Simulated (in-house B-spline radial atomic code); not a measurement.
RPA and G0W0 for Lr²⁺, [Rn] 5f14 7s1, highest spin, as one setting changes: the radius of a hard wall (bohr). Start: Hartree-Fock. A dash marks a level of low quasi-particle weight. Computed with a B-spline radial code for spherical atoms: all electrons, scalar-relativistic (spin-free one-electron X2C), finite nucleus, each spin shell either full or empty, empty states to l = 9 with an (l + 1/2)⁻⁴ tail; G0W0 by contour deformation at full frequency.

Without the two-electron picture change, the correlation of inner shells comes somewhat too large for so heavy an element.

RPA overbinds a lone outer s electron by self-correlation, and G0W0 tends to as well.

| radius of a hard wall (bohr) | mean-field level (eV) | G0W0 level (eV) | RPA correlation (Eh) |
| --- | --- | --- | --- |
| 3.5 | -8.337 | 7s up -10.513 | -9.3635 |
| 4 | ? | ? | ? |
| 5 | -19.209 | 7s up -20.710 | -9.329 |
| 6 | -20.293 | 7s up -21.632 | -9.3208 |
| 8 | ? | ? | ? |
| 12 | -20.615 | 7s up -21.844 | -9.3122 |

(1) What belongs in the row for 4?

(2) What belongs in the row for 8?

Results:

(1) mean-field level (eV): -14.736; G0W0 level (eV): 7s up -16.585; RPA correlation (Eh): -9.3468.

(2) mean-field level (eV): -20.603; G0W0 level (eV): 7s up -21.844; RPA correlation (Eh): -9.315.

Timing: 5 timed runs behind this took 6.8 to 8.6 s of wall time each (median 7.1 s), on one thread (processor not recorded).
